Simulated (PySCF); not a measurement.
CH4AlFSe (SMILES [CH3][Al]([F])[SeH]), singlet, at a GFN2-xTB geometry (such geometries of metal compounds can be far from the true shape).

The PySCF input:
```python
from pyscf import gto, scf, dft, solvent

mol = gto.Mole()
mol.atom = '''
    Al    0.41528068   -0.31806591    0.81926987
    F     2.05259933   -0.51781048    0.89112100
    C    -0.71555381   -0.72351907    2.39379954
    H    -1.43817753   -1.51857482    2.19350408
    H    -1.29256730    0.14279804    2.72678176
    H    -0.09462292   -1.04760230    3.23163756
    Se   -0.44050256    0.44563249   -1.19220761
    H    -1.77626500    0.40814005   -0.65025944
'''
mol.basis = '6-31g'
mol.verbose = 4
mol.build()

mf = dft.RKS(mol)
mf.xc = 'b3lyp'
mf = mf.PCM()
mf.with_solvent.method = 'IEF-PCM'
mf.with_solvent.eps = 8.93
mf.with_solvent.lebedev_order = 41
mf.kernel()
```

Q: What total energy does PySCF with B3LYP/6-31G, IEF-PCM(dichloromethane) give?

A: -2784.0854 Eh

Q: Give the dipole moment at the level B3LYP/6-31G, IEF-PCM(dichloromethane).

A: 3.79 D

Q: What is the computed HOMO-LUMO gap (B3LYP/6-31G, IEF-PCM(dichloromethane))?

A: 6.58 eV

Q: Give the number of basis functions at the level B3LYP/6-31G, IEF-PCM(dichloromethane).

A: 66

Q: Roughly what does it cost on one core?

A: about 30 core-seconds (a rough figure).
